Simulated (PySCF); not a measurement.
A series of related compounds: Cu(CO)(NCS), C2CuNOS; `[O+]#[C-]->[Cu][F]`, CCuFO; Cu(CO)Cl ([O+]#[C-]->[Cu][Cl], CClCuO); Cu(CO)(NH2) ([NH2][Cu]<-[C-]#[O+], CH2CuNO); SMILES [O+]#[C-]->[Cu][Br], CBrCuO; Cu(CO)H (SMILES [O+]#[C-]->[CuH]); Cu(CO)(SMe), C2H3CuOS; Cu(CO)(SH), CHCuOS; Cu(CO)Me, C2H3CuO; Cu(CO)(SiH3) (SMILES [O+]#[C-]->[Cu][SiH3]); `CC(C)(C)[O][Cu]<-[C-]#[O+]`, C5H9CuO2; Cu(CO)(OH) (SMILES [O+]#[C-]->[Cu][OH]).

[PySCF: geometry: PBE0-D3(BJ)/def2-SVP; shieldings: GIAO B3LYP/pcSseg-1 (pcSseg-2 on Cu); non-relativistic; isolated molecule; equivalent nuclei averaged; single conformer]

Q: How does the ⁶³Cu shielding change along the series?

A: 
| compound | change | σ (ppm) | HOMO–LUMO gap (eV) |
| --- | --- | --- | --- |
| Cu(CO)(NCS) | anion: Cl to NCS | 858 | 3.16 |
| Cu(CO)F | anion: Cl to F | 612 | 5.43 |
| Cu(CO)Cl | base | 788 | 4.69 |
| Cu(CO)(NH2) | anion: Cl to NH2 | 579 | 3.31 |
| Cu(CO)Br | anion: Cl to Br | 820 | 4.25 |
| Cu(CO)H | anion: Cl to H | 794 | 4.29 |
| Cu(CO)(SMe) | anion: Cl to SMe | 758 | 3.08 |
| Cu(CO)(SH) | anion: Cl to SH | 737 | 3.46 |
| Cu(CO)Me | anion: Cl to Me | 602 | 4.05 |
| Cu(CO)(SiH3) | anion: Cl to SiH3 | 848 | 3.80 |
| Cu(CO)(OtBu) | anion: Cl to OtBu | 640 | 3.88 |
| Cu(CO)(OH) | anion: Cl to OH | 559 | 4.31 |

Relativistic effects, spin–orbit coupling among them, are left out; they matter for Br and for the light atoms bonded to it.

Run times: 12 timed runs behind this (B3LYP/pcSseg-1 Cu:pcSseg-2 NMR shielding; inputs of 4 to 17 atoms) took 4.5 to 57 s of wall time each (median 8.8 s), on one thread of AMD EPYC or Arm Neoverse V1 (where recorded). Some hosts were shared with other jobs, which can slow a run.
